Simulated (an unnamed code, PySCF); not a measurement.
C4H9BO, singlet, at a GFN2-xTB geometry, with bond 8-4 at 1.8 times its length. Base run: PySCF with CASSCF(4,3)/STO-3G.

PySCF was given this input:
```python
from pyscf import gto, scf, mcscf
import numpy

mol = gto.Mole()
mol.atom = '''
    B     0.195178    0.644767    0.770453
    C    -0.506902   -0.424480   -0.195482
    C    -1.773816    0.053283   -0.821772
    C    -1.946845    0.251839   -2.115720
    H    -0.726948   -1.317743    0.401051
    H     0.187624   -0.740225   -0.979383
    H    -2.581181    0.258518   -0.130571
    H    -0.532704   -0.093118   -3.399873
    H    -2.876149    0.614546   -2.520842
    H    -0.322944    1.650418    1.081109
    O     1.401597    0.468041    1.297539
    C     2.220795   -0.655945    1.077963
    H     2.539820   -0.702271    0.033537
    H     3.099049   -0.558475    1.717694
    H     1.693880   -1.581309    1.324037
'''
mol.basis = 'sto-3g'
mol.charge = 0
mol.spin = 0
mol.verbose = 4
mol.build()

mf = scf.RHF(mol)
mf.kernel()
mc = mcscf.CASSCF(mf, 3, 4)
mc.fix_spin_(ss=0.0)
mc.kernel()
occ = numpy.linalg.eigvalsh(mc.fcisolver.make_rdm1(mc.ci, mc.ncas, mc.nelecas))[::-1]
ss = mc.fcisolver.spin_square(mc.ci, mc.ncas, mc.nelecas)[0]
print('natural occupations', occ.round(4), ' <S^2>', round(ss, 4))
```

Programs used: unnamed code, PySCF; a row that names a program was run with it.

Each row names what was changed in the base input (with any setting that the change needs).

| change | ΔE vs base (mEh) | natural occupations | <S^2> of the state |
|---|---|---|---|
| base | 0.000 | 2.00 1.74 0.26 | 0.00 |
| active space = 6 electrons, 5 orbitals | ? | ? | 0.00 |
| fix_spin_ = off | 0.000 | 2.00 1.74 0.26 | 0.00 |
| solver = newton | 0.000 | 2.00 1.74 0.26 | 0.00 |
| start = MP2 natural orbitals | 0.127 | 2.00 1.74 0.26 | 0.00 |
| active space = 4 electrons, 5 orbitals | ? | ? | 0.00 |
| state_average = 2 states | ? | - | - |
| correction = SC-NEVPT2 | -292.2 | 2.00 1.74 0.26 | 0.00 |
| active space = 2 electrons, 3 orbitals | 0.138 | 1.74 0.26 0.00 | 0.00 |
| code = unnamed | 0.027 | - | - |
| code = unnamed; correction = SC-NEVPT2, all electrons | -292.3 | - | - |

**Question.** Fill in the missing entries.

**Answer.** 
- active space = 6 electrons, 5 orbitals, ΔE vs base (mEh): -48.484
- active space = 6 electrons, 5 orbitals, natural occupations: 2.00 1.88 1.73 0.27 0.12
- active space = 4 electrons, 5 orbitals, ΔE vs base (mEh): -47.307
- active space = 4 electrons, 5 orbitals, natural occupations: 1.88 1.73 0.27 0.12 0.00
- state_average = 2 states, ΔE vs base (mEh): 8.576

Active orbitals are taken around the Fermi level unless the row says otherwise; CASSCF can end in different local minima, and two programs can end on different orbitals. State-averaged rows give the lowest state.
